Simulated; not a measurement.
The numbers below are computed, except where a source is named.
Kinetic energies: the exact non-interacting value of the Kohn-Sham orbitals and orbital-free approximations, as 100 (|E| - |E exact|)/|E exact|, negative where the magnitude is too small. Species: Ca [Ar] 4s2; Tl+ [Hg]; Xe [Xe]; Rf2+ [Rn] 5f14 7s2; Cs+ [Xe]. Code: a radial shooting solver on a logarithmic mesh with Libxc functionals. Model: non-relativistic Kohn-Sham, r2SCAN, spin-polarised, spherical densities, point nucleus; meta-GGA in the generalised Kohn-Sham scheme. Every spin shell is full or empty, so the densities are truly spherical. Functionals are evaluated on that one density, not self-consistently.

| functional | Ca | Tl+ | Xe | Rf2+ | Cs+ |
|---|---|---|---|---|---|
| exact (hartree) | 676.858 | 18961.5 | 7232.24 | 34335.2 | 7553.89 |
| Thomas-Fermi | -6.92 | -4.59 | -5.18 | -4.22 | -5.16 |
| TF + vW | +49.78 | +30.68 | +35.36 | +28.19 | +35.14 |
| TF + vW/9 | -0.62 | -0.67 | -0.67 | -0.62 | -0.68 |
| LC94 | +0.11 | +0.03 | +0.07 | +0.05 | +0.06 |
| APBEK | +0.23 | +0.05 | +0.11 | +0.06 | +0.10 |
| revAPBEK | +0.54 | +0.19 | +0.29 | +0.18 | +0.27 |
| Perdew 92 | -0.61 | -0.66 | -0.67 | -0.62 | -0.67 |
| Thakkar | -0.18 | -0.77 | -0.60 | -0.83 | -0.61 |
| Pearson | -1.39 | -0.83 | -0.90 | -0.75 | -0.90 |
| LKT | +27.98 | +15.85 | +18.63 | +14.44 | +18.50 |
| PG1 | +22.48 | +12.36 | +14.62 | +11.23 | +14.51 |
| DePristo-Kress | +0.03 | -0.19 | -0.11 | -0.19 | -0.12 |
| Ernzerhof | -0.10 | -0.46 | -0.41 | -0.44 | -0.42 |

Cost: 5 timed runs behind this took 0.23 to 0.5 s of wall time each (median 0.3 s), on one thread (processor not recorded).
